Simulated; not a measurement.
Program: an electronic-structure code.

The input (input.yaml):

```yaml
crystal:
  lattice:
    - [5.43058, 0.0, 0.0]
    - [2.71529, 4.70302, 0.0]
    - [0.0, 0.0, 15.43405]
  atoms:
    - { symbol: Ir, position: [0.1666667, 0.1666667, 0.0647918] }
    - { symbol: Ir, position: [0.6666667, 0.1666667, 0.0647918] }
    - { symbol: Ir, position: [0.1666667, 0.6666667, 0.0647918] }
    - { symbol: Ir, position: [0.6666667, 0.6666667, 0.0647918] }
    - { symbol: Ir, position: [-0.18605237, 0.33666048, 0.20506772] }
    - { symbol: Ir, position: [0.31440601, 0.34207109, 0.20411841] }
    - { symbol: Ir, position: [-0.17821019, 0.83013846, 0.20591165] }
    - { symbol: Ir, position: [0.31917671, 0.85290599, 0.20299559] }
    - { symbol: Ir, position: [0.01777323, -0.00105122, 0.34345732] }
    - { symbol: Ir, position: [0.51183799, -0.01238921, 0.34449436] }
    - { symbol: Ir, position: [-0.00226103, 0.49326111, 0.34434039] }
    - { symbol: Ir, position: [0.50387551, 0.47896059, 0.34458997] }
    - { symbol: F, position: [0.54695444, 0.90135917, 0.46907477] }
basis:
  ecutwfc: 420.0
kpoints:
  mp_grid: { grid: [2, 2, 1] }
hamiltonian:
  xc: pbe
  dispersion: d3bj
scf:
  occupations: { method: fermi_dirac, width: 0.05 }
  lower_state_search: "off"
  max_iter: 57
md:
  timestep: -0.5
  n_steps: 25
  ensemble: nvt_langevin
  temperature: 600.0
  initial_velocities: maxwell_boltzmann
  seed: 521454
  friction: 0.05
  constraints: [{ sites: [0, 1, 2, 3] }]
```

Command:

```bash
$ dft run input.yaml --threads 2 --pin off --max-ram 5120MiB --backend cpu --events-out ev --progress --plain --runs-dir out
```

Question: Does this input run?

Answer: The program refused the input.

```
Error: invalid value for `md.timestep`: must be finite and > 0; got -0.5 fs
```

The PBE-D3(BJ) dynamics run behind this (13 atoms in its input) lasted 0.03 s of wall time on 2 threads of Intel Xeon Platinum 8488C (Sapphire Rapids). The host was shared, so the time is rough. The program was a development build.
